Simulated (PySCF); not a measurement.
Compound: C₄H₇OSi (doublet state).
Geometry (GFN2-xTB, Å), atoms numbered from 1 in this order:
```xyz
13
C4H7OSi angstrom
C      2.4529    1.4620    0.1942
C      1.7182    0.5110    0.1558
Si     0.5697   -0.9431    0.1127
O      0.3982   -1.5522   -1.3848
C     -1.1454   -0.2803    0.7605
C     -1.6828    0.6482   -0.2221
H      3.0988    2.2923    0.2279
H      1.0861   -2.0841    0.8560
H     -0.0754   -1.0829   -2.0670
H     -1.7993   -1.1412    0.8989
H     -0.9839    0.1998    1.7237
H     -2.2508    0.2912   -1.0606
H     -1.3907    1.6800   -0.2130
```

The hyperfine couplings belong to this conformer and change with its torsions.

As a line formula: `C#C[Si@H](O)C[CH2]` [radical].

Computed, not measured: UKS B3LYP, pcH-1 on C H O Si, non-relativistic, mean-field spin-orbit, GIAO in PySCF 2.14.0. Isolated species at its GFN2-xTB geometry (one conformer only). Couplings are sensitive to structure, and on GFN2-xTB geometries they can be far from those on DFT ones. Stability of the SCF solution: not tested.

What is the g tensor, term by term?

| Δg (ppm) | 1 | 2 | 3 |
| --- | --- | --- | --- |
| relativistic mass correction | -143 | -143 | -143 |
| gauge correction | 7 | 35 | 19 |
| orbital Zeeman/spin–orbit | -103 | 337 | 1388 |
| total | -240 | 229 | 1263 |

So g = 2.00208, 2.00255, 2.00358 and g_iso = 2.00274; the tensor is rhombic: the two nearest values differ by 31 % of g3 − g1. 

How much does each term add to the isotropic shift?

The orbital-Zeeman/spin–orbit term 541, the mass correction -143 and the gauge correction 20 ppm, for a total of 417 ppm. The orbital-Zeeman/spin–orbit term is the largest in size. The mass correction is the same along every axis, so the anisotropy comes from the other two: their spans along these axes are 29 (gauge) and 1491 ppm (orbital Zeeman/spin–orbit).

What effective moment and Curie constant follow for a powder?

With the mean of g² = 4.0110 and S(S+1) = 0.75: μ_eff = √(⟨g²⟩S(S+1)) = 1.734 μB and χT = 0.12505·⟨g²⟩·S(S+1) = 0.376 cm³ K/mol (cgs; spin-Hamiltonian part alone).

What are the electron Larmor frequencies g μB B/h along the three axes at 340 mT?

9.5273, 9.5296, 9.5345 GHz for g1, g2 and g3, a range of 7.2 MHz.

In a frozen sample, at which fields do the three g values resonate at 9.5, 34, 94 and 263 GHz (hyperfine left aside), and which band first spreads them over more than twice a line width of 0.3 mT?

| band | GHz | B(g3) mT | B(g2) mT | B(g1) mT | spread mT |
| --- | --- | --- | --- | --- | --- |
| X | 9.5 | 338.77 | 338.94 | 339.02 | 0.25 |
| Q | 34.0 | 1212.44 | 1213.07 | 1213.35 | 0.91 |
| W | 94.0 | 3352.04 | 3353.77 | 3354.56 | 2.52 |
| J | 263.0 | 9378.58 | 9383.42 | 9385.62 | 7.04 |

The spread grows in proportion to the frequency. Q band is the first where it exceeds 0.6 mT.

The largest Mulliken spin populations are on C6 (+1.01), Si3 (+0.08) and C5 (-0.07). C6 is the only atom above +0.15. The positive populations add up to 1.16 and the negative ones to -0.16, together 2S = 1. The angles at C6 add up to 359.3°, so it is planar; its axial dipolar tensor and the negative couplings of its protons fit spin in a p orbital normal to that plane.

The HOMO–LUMO gaps are 5.04 eV among the α and 6.13 eV among the β orbitals.

Cost: the PySCF run behind this (13 atoms in its input) took 44 s on one thread of Arm Neoverse V1, with a peak memory of 0.88 GiB. The host was shared with other jobs.
